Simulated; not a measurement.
Ionisation of the lawrencium ion Lr2+, [Rn] 5f14 7s1, to [Rn] 5f14 as the strength of local exchange is varied. Method: Dirac Kohn-Sham, Slater X-alpha exchange (alpha = 2/3 is LDA exchange), no correlation, spin-unpolarised, spherical densities, point nucleus; computed with a radial shooting solver on a logarithmic mesh with Libxc functionals.

| alpha | E(Lr2+) (hartree) | exchange (hartree) | IE (eV) | -e of the level emptied (eV) | <r> of it (bohr) |
|---|---|---|---|---|---|
| 0.647 | -37738.5528 | -548.2728 | 20.971 | 17.410 (7s1/2) | 3.013 |
| 0.667 | -37755.5050 | -565.4898 | 21.123 | 17.563 (7s1/2) | 3.002 |
| 0.757 | -37831.8895 | -643.1649 | 21.810 | 18.260 (7s1/2) | 2.954 |
| 0.809 | -37876.0971 | -688.1919 | 22.211 | 18.668 (7s1/2) | 2.926 |
| 0.944 | -37991.1208 | -805.5941 | 23.268 | 19.749 (7s1/2) | 2.859 |

NIST Atomic Spectra Database: 21.80 eV (theoretical). The Delta-SCF value meets it near alpha = 0.76. Spin polarisation and multiplet splitting are left out, so open shells lie too high by an amount that depends on their filling.

Beside tabulated values, note that spin-unpolarised runs miss the spin-polarisation part of the exchange energy of open shells.

Run times: 10 timed runs behind this needed 0.23 to 0.24 s of wall time each (median 0.23 s), on one thread (processor not recorded).
